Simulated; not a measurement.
Sg2+, 104 electrons, occupied as [Rn] 5f14 6d3 7s1.

All-electron calculation, Dirac Kohn-Sham, PBEsol, spin-unpolarised, spherical densities, point nucleus; open shells are shared between the two j in proportion to 2j + 1; speed of light set to 13703.6 atomic units (100 times the physical value, a model run). Program: a radial shooting solver on a logarithmic mesh with Libxc functionals.

Energy parts (Ry):
part                        energy
total                  -71846.0971
kinetic                 71833.9277
electron-nucleus      -170323.2489
Hartree                 27729.2147
exchange-correlation    -1085.9906

Orbitals (lengths in bohr, moments of r in powers of bohr):
orbital	occ.	eigenvalue (Ry)	<1/r>
1s1/2	2	-9907.980	105.4
2s1/2	2	-1769.662	25.15
2p1/2	2	-1720.465	25.21
2p3/2	4	-1720.429	25.21
3s1/2	2	-468.1619	10.03
3p1/2	2	-443.2914	10.01
3p3/2	4	-443.2830	10.00
3d3/2	4	-396.7506	9.974
3d5/2	6	-396.7482	9.974
4s1/2	2	-128.1407	4.673
4p1/2	2	-116.0759	4.606
4p3/2	4	-116.0736	4.606
4d3/2	4	-93.41065	4.477
4d5/2	6	-93.41003	4.476
4f5/2	6	-61.55134	4.287
4f7/2	8	-61.55114	4.287
5s1/2	2	-30.21919	2.267
5p1/2	2	-25.11292	2.181
5p3/2	4	-25.11229	2.181
5d3/2	4	-15.92278	1.993
5d5/2	6	-15.92263	1.993
6s1/2	2	-5.43018	0.9754
5f5/2	6	-4.56896	1.596
5f7/2	8	-4.56893	1.596
6p1/2	2	-3.90482	0.8781
6p3/2	4	-3.90471	0.8781
6d3/2	1.2	-1.65472	0.6429
6d5/2	1.8	-1.65470	0.6429
7s1/2	1	-1.26432	0.3887

The highest occupied level is 7s1/2 at -17.202 eV. The density falls to 0.001 e/bohr^3 at r = 4.29 bohr.

The run behind this needed 0.19 s of wall time on one thread (processor not recorded).
